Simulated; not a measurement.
Coupled-cluster diagnostics for the cluster BiC8⁺.

Geometry of the singlet (PBE-D4/def2-SVP):

Cartesian coordinates in Å:
```
Bi 1.814 2.257 -0.803
C 0.285 1.929 0.762
C 0.905 -0.919 -1.273
C 0.137 -1.857 -0.656
C -1.480 -1.090 0.999
C -1.510 0.149 1.264
C -0.909 -1.883 0.059
C 1.427 0.200 -1.520
C -0.669 1.213 1.169
```

In the def2 sets Bi takes a core potential; there is no spin–orbit coupling. Correlated methods freeze 12 core orbitals; core or outer-core shells of Bi are correlated, in sets that lack core-valence functions. Another isomer (singlet) lies 0.96 eV lower at PBE0-D4/def2-TZVP; other spin states weren't run for this one.

(1) Estimate the CCSD(T) correlation energy, the shares of MP2 and (T), T1 and the reference's ⟨S²⟩ for: charge 1, singlet, own geometry in def2-SVP; and the rough time on 4 threads of Arm Neoverse V2 on a shared host.

Answers

(1) 
| state | basis | correlation (eV) | MP2 share (%) | (T) share (%) | T1 | ⟨S²⟩ (pure) | wall time | remarks |
| --- | --- | --- | --- | --- | --- | --- | --- | --- |
| charge 1, singlet, own geometry | def2-SVP | -32.654 | 92.4 | 6.7 | 0.039 | 0.00 (0.00) | 60 s | large T1, restricted SCF unstable |
Customary marks for T1 are 0.02 (closed shells), 0.045 (open shells) and about 0.05 (3d metals). T1 exceeds 0.02 in 1 of 1 rows and 0.045 in 0; the higher it lies, the less the single-reference result can be trusted.
